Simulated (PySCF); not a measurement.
Isomers of C6H8O, mass 96.058 u with the commonest isotopes. The calculation used PBE0-D3(BJ)/def2-SVP geometry optimisation, gas phase in PySCF. One conformer each, none proved a minimum here; rigid rotors.

Question: Order these by rotational constant A, largest first.
A. `[CH3:1][O:2][C:3]1=[CH:4][CH2:5][CH:6]=[CH:7]1` with C1–O2–C3–C4 0°
B. `[CH2:1]=[CH:2]/[CH:3]=[CH:4]/[C:5]([CH3:6])=[O:7]` with C1–C2–C3–C4 180°, C3–C4–C5–C6 180°
C. `[CH2:1]=[CH:2][O:3][C:4](=[CH2:5])[CH:6]=[CH2:7]` with C1–C2–O3–C4 -149°, C2–O3–C4–C5 21°, O3–C4–C6–C7 2°

Answer: B (8820 MHz), A (6987 MHz), C (4999 MHz).

Question: Order these by rotational constant B, smallest first.
A. `[CH3:1][O:2][C:3]1=[CH:4][CH2:5][CH:6]=[CH:7]1` with C1–O2–C3–C4 0°
B. `[CH2:1]=[CH:2]/[CH:3]=[CH:4]/[C:5]([CH3:6])=[O:7]` with C1–C2–C3–C4 180°, C3–C4–C5–C6 180°
C. `[CH3:1][CH2:2][c:3]1[cH:4][cH:5][o:6][cH:7]1` with C1–C2–C3–C4 -64° (3-ethylfuran)
D. `[CH2:1]=[CH:2][O:3][C:4](=[CH2:5])[CH:6]=[CH2:7]` with C1–C2–O3–C4 -149°, C2–O3–C4–C5 21°, O3–C4–C6–C7 2°

Answer: B (1156 MHz), D (1792 MHz), C (1833 MHz), A (1989 MHz).

Question: Order these by dipole moment, largest first.
A. `[CH3:1][O:2][C:3]1=[CH:4][CH2:5][CH:6]=[CH:7]1` with C1–O2–C3–C4 0°
B. `[CH2:1]=[CH:2][O:3][C:4](=[CH2:5])[CH:6]=[CH2:7]` with C1–C2–O3–C4 -149°, C2–O3–C4–C5 21°, O3–C4–C6–C7 2°
C. `[CH2:1]=[CH:2]/[CH:3]=[CH:4]/[C:5]([CH3:6])=[O:7]` with C1–C2–C3–C4 180°, C3–C4–C5–C6 180°
D. `[CH3:1][CH2:2][c:3]1[cH:4][cH:5][o:6][cH:7]1` with C1–C2–C3–C4 -64° (3-ethylfuran)

Answer: C (2.84 D), A (1.12 D), D (0.83 D), B (0.70 D).

```csv
SMILES,point group,Ia (u·Å²),Ib (u·Å²),Ic (u·Å²),κ,μa (D),μb (D),μc (D)
C=C/C=C/C(C)=O,Cs,57.30,437.29,491.44,-0.97,1.31,2.52,0.00
C=COC(=C)C=C,C1,101.11,282.06,374.81,-0.76,0.07,0.59,0.38
COC1=CCC=C1,Cs,72.33,254.14,320.10,-0.85,0.24,1.10,0.01
CCc1ccoc1,C1,73.67,275.67,319.69,-0.90,0.77,0.29,0.15
```

Cost: 4 timed runs behind this (PBE0-D3(BJ)/def2-SVP geometry optimisation; inputs of 15 atoms) took 34 to 70 s of wall time each, on one thread of Arm Neoverse V2 or Intel Xeon Platinum 8488C (where recorded). Some hosts were shared, so the times are rough.
